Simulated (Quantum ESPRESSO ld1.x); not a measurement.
All-electron atom: Cm IX in [Hg] 5f5 6p3 (the NIST ground configuration).

Calculated with ld1.x of Quantum ESPRESSO 7.5: scalar-relativistic Kohn-Sham, LDA (Slater exchange, Perdew-Zunger correlation), spin-polarised, spherical densities, point nucleus; open shells are filled with parallel spins first.

Energy parts (eV):
part                      energy
total                  -848857.5
kinetic                1019582.2
electron-nucleus      -2158897.0
Hartree                 303823.2
exchange-correlation    -13365.9

Orbitals (lengths in bohr, moments of r in powers of bohr):
orbital  occ.  eigenvalue (eV)   <1/r>       <r^4>      <r^2>
1s up       1          -129003   133.3   1.550e-07  0.0002311
1s down     1          -129003   133.3   1.550e-07  0.0002311
2s up       1         -24614.7   31.40  0.00002079   0.003434
2s down     1         -24614.5   31.40  0.00002079   0.003434
2p up       3         -20131.5   25.51  0.00001987   0.003150
2p down     3         -20131.3   25.51  0.00001986   0.003150
3s up       1         -6385.16   11.52   0.0007324    0.02202
3s down     1         -6384.32   11.52   0.0007323    0.02202
3p up       3         -5154.62   9.875   0.0009055    0.02406
3p down     3         -5153.74   9.876   0.0009054    0.02406
3d up       5         -4161.60   9.116   0.0007028    0.02010
3d down     5         -4160.87   9.117   0.0007027    0.02010
4s up       1         -1751.17   5.041     0.01448     0.1007
4s down     1         -1750.46   5.040     0.01448     0.1007
4p up       3         -1350.15   4.375     0.02061     0.1191
4p down     3         -1349.46   4.375     0.02059     0.1191
4d up       5         -972.854   3.952     0.02554     0.1292
4d down     5         -972.109   3.952     0.02548     0.1291
4f up       7         -581.648   3.614     0.02735     0.1249
4f down     7         -580.690   3.615     0.02723     0.1247
5s up       1         -485.062   2.313      0.2441     0.4182
5s down     1         -482.354   2.319      0.2419     0.4165
5p up       3         -357.746   1.982      0.4047     0.5343
5p down     3         -354.449   1.989      0.3995     0.5311
5d up       5         -230.607   1.668      0.7623     0.7178
5d down     5         -226.651   1.677      0.7470     0.7107
5f up       5         -112.135   1.225       2.693      1.281
5f down     0         -107.257   1.234       2.689      1.271
6s up       1         -158.848   1.055       4.300      1.770
6s down     1         -153.341   1.055       4.353      1.776
6p up       3         -122.968  0.8887       7.920      2.400
6p down     0         -117.706  0.8805       8.277      2.444

The highest occupied level is 5f up at -112.13 eV. The configuration is held as typed, so some empty levels lie below it. Summed over all electrons, <r^2> = 32.69 bohr^2, which gives a Langevin (diamagnetic) susceptibility term of -25.9 x 10^-6 cm^3/mol. Spin moment in Bohr magnetons: 8.

Time and hardware: the calculation behind this needed 2.1 s of wall time on one thread (processor not recorded).
